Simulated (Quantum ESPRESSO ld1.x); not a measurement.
The numbers below are computed, except where a source is named.
Au2+, configuration [Xe] 4f14 5d8 5f1 (not the ground configuration). Code: ld1.x of Quantum ESPRESSO 7.5. Model: Dirac Kohn-Sham, LDA (Slater exchange, Hedin-Lundqvist correlation), spin-unpolarised, spherical densities, point nucleus; open shells fill j = l - 1/2 first.

Normalised radial functions P(r) = r R(r) (large component), r in bohr:

r,4f5/2,5p1/2,5p3/2
0.001425,0.0000,0.0138,0.0028
0.002322,0.0000,0.0236,0.0069
0.003782,0.0000,0.0417,0.0165
0.006112,0.0000,0.0743,0.0376
0.009957,0.0002,0.1318,0.0817
0.01622,0.0009,0.2178,0.1598
0.02621,0.0046,0.3003,0.2571
0.0427,0.0228,0.2684,0.2852
0.06957,0.0978,-0.0349,0.0638
0.1133,0.3369,-0.4205,-0.3477
0.1832,0.8346,-0.1304,-0.2411
0.2984,1.3757,0.6180,0.5160
0.486,1.3408,0.0055,0.2043
0.7855,0.7375,-1.1176,-0.9600
1.28,0.2001,-0.8229,-0.9148
2.085,0.0214,-0.1686,-0.2422
3.396,0.0006,-0.0075,-0.0154
5.488,0.0000,0.0000,-0.0001
8.94,0.0000,0.0000,0.0000
14.56,0.0000,0.0000,0.0000

4f5/2: eigenvalue -113.90 eV, 0 radial nodes, <r> = 0.495 bohr, 90 % of the charge inside 0.795 bohr. 5p1/2: eigenvalue -102.19 eV, 3 radial nodes at r = 0.0669, 0.198, 0.487 bohr, <r> = 0.996 bohr, 90 % of the charge inside 1.44 bohr. 5p3/2: eigenvalue -85.240 eV, 3 radial nodes at r = 0.0752, 0.216, 0.528 bohr, <r> = 1.09 bohr, 90 % of the charge inside 1.58 bohr.

The run behind this took 0.86 s of wall time on one thread (processor not recorded).
